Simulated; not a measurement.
Species: Nb. Configuration: [Kr] 4d3.5 5s1 5d0.5 (fractional occupations, a model configuration). All-electron calculation, scalar-relativistic Kohn-Sham, LDA (Slater exchange, Perdew-Wang correlation), spin-polarised, spherical densities, finite nucleus; open shells are filled with parallel spins first (spin-orbit coupling, left out, can overturn this in heavy ions); Fermi nuclear charge, rms radius 4.324 fm. Program: a radial shooting solver on a logarithmic mesh with Libxc functionals.

Normalised radial functions P(r) = r R(r), r in bohr:

```
   r/bohr * 4p up (the largest magnitude, 0.989, reaches the edge; | marks zero)
 0.002029                             *
 0.002817                             *
 0.003941                             *
 0.005515                             *
 0.007718                             *
   0.0108                             |*
  0.01499                             |*
  0.02098                             | *
  0.02936                             |   *
  0.04108                             |     *
  0.05703                             |       *
   0.0798                             |        *
   0.1117                             |      *
   0.1563                             |*
   0.2187                     *       |
   0.3035               *             |
   0.4248                   *         |
   0.5944                             |    *
   0.8318                             |                    *
    1.155                             |                          *
    1.616                             |                   *
    2.261                             |        *
    3.164                             |  *
    4.427                             *
    6.146                             *
      8.6                             *
    12.03                             *
    16.84                             *
    23.38                             *
    32.71                             *
    45.78                             *
```

4p up: eigenvalue -38.392 eV, 2 radial nodes at r = 0.165, 0.544 bohr, <r> = 1.30 bohr, 90 % of the charge inside 1.94 bohr.

Run time: the calculation behind this took 0.22 s of wall time on one thread (processor not recorded).
